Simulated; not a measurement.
Species: the actinium ion Ac2+. Configuration: [Rn] 7s1 (the NIST ground configuration). All-electron calculation, scalar-relativistic Kohn-Sham, SOGGA, spin-polarised, spherical densities, point nucleus; open shells are filled with parallel spins first (spin-orbit coupling, left out, can overturn this in heavy ions). Program: a radial shooting solver on a logarithmic mesh with Libxc functionals.

X-ray form factor f0, the Fourier transform of the density (f0(0) = 87):

sin(theta)/lambda (1/angstrom),f0 (electrons)
0.05,85.804
0.1,82.713
0.15,78.688
0.2,74.425
0.25,70.265
0.3,66.363
0.4,59.483
0.5,53.638
0.6,48.536
0.8,40.176
1,33.847
1.25,27.732
1.5,22.938
2,16.785

Cost: the run behind this took 0.39 s (wall time) on one thread (processor not recorded).
